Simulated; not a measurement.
Reactions of ethane.

Isolated molecules relaxed with PBE0-D4/def2-TZVP; ΔE leaves out vibrations. CCSD(T)/CBS is the MP2 limit (def2-TZVPP, def2-QZVPP) plus CCSD(T) − MP2 in def2-TZVPP, frozen cores. This one scheme is used for every species. Functionals use def2-TZVPP. B3LYP here is the variant with VWN-RPA as its local correlation; programs differ in this. Elements past krypton have def2 core potentials. For Se, Sn, Te outer-core shells are correlated without core-valence functions, which leaves a few kJ/mol of doubt a bond. Scalar relativity is left out up to krypton. Each species was taken in one conformer, which may not be the lowest.

```json
{"reaction": "`CC` + `O[SiH2][SeH]` → `CO[SiH2][SeH]` + CH₄", "PBE0-D4 (kcal/mol)": "12.0", "B3LYP-D4 (kcal/mol)": "10.4", "r2SCAN-D4 (kcal/mol)": "11.5", "CCSD(T)/CBS(def2) (kcal/mol)": "12.2"}
{"reaction": "`CC` + `NC[TeH]` → `CNC[TeH]` + CH₄", "PBE0-D4 (kcal/mol)": "4.0", "B3LYP-D4 (kcal/mol)": "3.5", "r2SCAN-D4 (kcal/mol)": "3.7", "CCSD(T)/CBS(def2) (kcal/mol)": "3.9"}
{"reaction": "`CC` + `CCO` → `CCOC` + CH₄", "PBE0-D4 (kcal/mol)": "6.9", "B3LYP-D4 (kcal/mol)": "5.6", "r2SCAN-D4 (kcal/mol)": "6.0", "CCSD(T)/CBS(def2) (kcal/mol)": "7.2"}
{"reaction": "`CC` + `C[O][SnH2][NH2]` → `C[NH][SnH2][O]C` + CH₄", "PBE0-D4 (kcal/mol)": "8.2", "B3LYP-D4 (kcal/mol)": "7.4", "r2SCAN-D4 (kcal/mol)": "8.1", "CCSD(T)/CBS(def2) (kcal/mol)": "8.2"}
```

Largest T1 diagnostic: 0.013, for `C[O][SnH2][NH2]`.

Wall-clock times of runs on species here (5 to 14 atoms): PBE0-D4/def2-TZVPP single point (10 runs), 0.25 to 4.3 s each on 2 to 4 threads, plus one NVIDIA H100 GPU for one of the runs; CCSD(T)/def2-QZVPP single point (2 runs), 4.8 s to 4.8 min each on 2 threads. They ran on various AMD EPYC and Arm Neoverse processors (where recorded). Some hosts and some GPUs were shared with other jobs. The program was a development build.
